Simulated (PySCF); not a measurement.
Pr(III) with different ligands

Computed with PySCF 2.14.0, PBE0, def2-SVP on the ligands, density fitting, scalar-relativistic core potentials, no spin-orbit coupling, vacuum. The metal has lcecp-1-SVP with ECP48. Each complex is relaxed within the symmetry of a template of the same shape. Distances are means of the shortest metal–ligand contacts, charges and spins Mulliken's; removal energies are rigid, with the ligand's formal charge and no counterpoise, so too large; for an anion taken off a cation in vacuum most of it is the attraction of opposite charges, and multiply charged cations can part far more cheaply with an electron moved from ligand to metal. lcecp potentials hold a fixed number of 4f electrons in the core, out of states, spins and gaps. Ligands: MeCN acetonitrile.

| complex | point group | M–first ligand (Å) | charge on M (e) | removal of one first-named ligand (eV) | strongest infrared band, degenerate modes summed (cm⁻¹) | unstable modes (below −25 cm⁻¹) |
| --- | --- | --- | --- | --- | --- | --- |
| [Pr(PH3)]3+ | C3v | 3.016 | 2.34 | 5.06 | – | 0 |
| [Pr(NH3)]3+ | C3v | 2.429 | 2.51 | 5.21 | – | 0 |
| [Pr(MeCN)]3+ | C3v | 2.232 | 2.40 | 6.89 | – | 0 |
| [Pr(HCN)]3+ | C∞v | 2.321 | 2.55 | 5.19 | 2151 | 0 |
| [Pr(H2O)]3+ | C2v | 2.284 | 2.59 | 4.67 | 3436 | 0 |
| [Pr(CO)]3+ | C∞v | 2.690 | 2.69 | 2.52 | 248 | 0 |

(1) What does the calculation give for [Pr(H2CO)]3+?

One start shape was tried for each, so a minimum needn't be the lowest isomer.

## Answers

(1) point group: C2v, M–first ligand (Å): 2.173, charge on M (e): 2.49, removal of one first-named ligand (eV): 5.80, strongest infrared band, degenerate modes summed (cm⁻¹): 1565, unstable modes (below −25 cm⁻¹): 0.
```xyz
5

Pr    0.0000    0.0000   -0.2751
O     0.0000    0.0000    1.8976
C     0.0000    0.0000    3.1621
H     0.9698    0.0000    3.7077
H    -0.9698    0.0000    3.7077
```

Cost: 25 of the runs behind this (PySCF; inputs of 3 to 7 atoms) took 0.1 to 36 s of wall time each (median 5.5 s), on 2 threads of Arm Neoverse V1 or Arm Neoverse V2. The hosts were shared with other jobs, which can slow a run.
